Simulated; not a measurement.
(Cl2In-mu-OiPr)2 (C6H14Cl4In2O2), relaxed as a singlet with RKS PBE-D4/def2-SVP, starting from the GFN2-xTB geometry. Force threshold 0.03 eV/Å.

In the def2 sets In takes a core potential; there is no spin–orbit coupling.

Start:

Cartesian coordinates in Å:
```
In 0.8038 0.8939 -1.3524
Cl 0.3201 -0.3610 -3.1886
Cl 1.9363 2.8551 -1.1653
O 1.3012 -0.4282 0.2732
C 2.4878 -1.1651 0.5322
C 2.1240 -2.5427 1.0828
C 3.3088 -1.2839 -0.7492
In -0.6112 -0.5069 1.3079
Cl -0.2132 0.2790 3.4021
Cl -1.8093 -2.3067 0.5942
O -0.9026 1.1522 -0.0486
C -2.1137 1.8401 -0.3119
C -2.9235 1.1289 -1.3929
C -2.9085 1.9588 0.9855
H 3.0758 -0.6186 1.2883
H 3.0225 -3.1217 1.2827
H 1.5617 -2.4237 2.0150
H 1.5029 -3.0734 0.3585
H 4.2364 -1.8185 -0.5584
H 3.5449 -0.2823 -1.1234
H 2.7304 -1.8188 -1.5055
H -1.8403 2.8495 -0.6682
H -3.8526 1.6614 -1.5818
H -2.3438 1.0836 -2.3185
H -3.1488 0.1113 -1.0669
H -2.2837 2.4082 1.7597
H -3.7942 2.5721 0.8384
H -3.2113 0.9575 1.3112
```

```tsv
step	energy (eV)	largest force component (eV/Å)	SCF passes
1	-70934.6347	1.264	22
2	-70934.9718	0.350	21
3	-70935.0136	0.269	20
4	-70935.0242	0.087	20
5	-70935.0308	0.103	20
6	-70935.0358	0.096	20
7	-70935.0397	0.080	21
8	-70935.0424	0.043	20
9	-70935.0428	0.129	20
10	-70935.0458	0.071	22
11	-70935.0482	0.013	20
12	-70935.0497	0.023	20
13	-70935.0499	0.054	20
14	-70935.0507	0.041	22
15	-70935.0511	0.007	21
```

Force components are those of the run's own axes.

End:

Cartesian coordinates in Å:
```
In 0.863 1.013 -1.296
Cl 0.339 0.309 -3.486
Cl 2.443 2.725 -0.941
O 1.099 -0.625 0.074
C 2.357 -1.229 0.460
C 2.074 -2.635 0.976
C 3.296 -1.206 -0.741
In -0.569 -0.356 1.404
Cl 0.218 0.389 3.497
Cl -2.234 -2.021 1.245
O -0.850 1.237 -0.014
C -2.146 1.792 -0.352
C -2.865 0.917 -1.373
C -2.932 1.976 0.941
H 2.801 -0.619 1.281
H 3.009 -3.127 1.309
H 1.390 -2.610 1.851
H 1.606 -3.255 0.185
H 4.265 -1.681 -0.492
H 3.518 -0.161 -1.048
H 2.850 -1.751 -1.598
H -1.942 2.795 -0.793
H -3.837 1.369 -1.659
H -2.260 0.796 -2.294
H -3.062 -0.090 -0.950
H -2.360 2.579 1.673
H -3.897 2.485 0.748
H -3.173 0.987 1.392
```

By distances, no bond broke or formed. The bond that changes most is In1–Cl3, from 2.27 to 2.36 Å (atoms count from 1).

The force fell under the threshold at step 11, but the optimiser went on and released 0.003 eV more. No frequencies were taken in this run, so the end may be a saddle point.

Run time 68 s (2 threads of AMD EPYC 7R13 on a shared host and a share (18 GiB) of an NVIDIA H100 80GB HBM3), peak host memory 0.98 GiB.
